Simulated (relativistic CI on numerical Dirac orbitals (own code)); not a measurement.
**Slater and spin-orbit integrals, Hs¹⁹⁺**

Computed by Dirac-Coulomb-Breit CI, orbitals from a KLI potential per configuration, a model potential for QED, unscaled Slater integrals (own radial code, finite nucleus).

Slater integrals F^k, G^k are unscaled and averaged over j, outside the closed core [Xe] 4f14 5d10; ζ comes from projecting the Hamiltonian with its Breit term on Σ l·s of the shell.

- 5f8.6s2.6p: F^2(5f,5f) = 146380, F^4(5f,5f) = 98995, F^6(5f,5f) = 74180, ζ(5f) = 12073, F^2(5f,6p) = 94119, G^2(5f,6p) = 43005, G^4(5f,6p) = 35878, ζ(6p) = 275320 cm⁻¹; <r>(5f) = 0.6996, <r^2>(5f) = 0.5583, <r>(6p) = 1.037, <r^2>(6p) = 1.195 (bohr units).
- 5f10.6s: F^2(5f,5f) = 144930, F^4(5f,5f) = 97950, F^6(5f,5f) = 73353, ζ(5f) = 11546, G^3(5f,6s) = 59007 cm⁻¹; <r>(5f) = 0.7069, <r^2>(5f) = 0.5701, <r>(6s) = 0.9205, <r^2>(6s) = 0.9387 (bohr units).
- 5f8.6s2.7s: F^2(5f,5f) = 147020, F^4(5f,5f) = 99489, F^6(5f,5f) = 74577, ζ(5f) = 12040, G^3(5f,7s) = 11361 cm⁻¹; <r>(5f) = 0.6969, <r^2>(5f) = 0.5538, <r>(7s) = 1.537, <r^2>(7s) = 2.612 (bohr units).

Averages of the first 4 configurations, taken without configuration mixing, which lowers the lowest level and can move excited configurations by several eV; other configurations of the list can lie among them:

| Configuration | Parity | States | Average energy above the lowest level (eV) |
| --- | --- | --- | --- |
| 5f8.6s2.6p | odd | 18018 | 54.9 |
| 5f10.6s | even | 2002 | 52.1 |
| 5f8.6s2.7s | even | 6006 | 179.0 |
| 5f8.6s2.8s | even | 6006 | 270.4 |

The calculation behind this took 1.6 s (wall time) on one thread (processor not recorded).
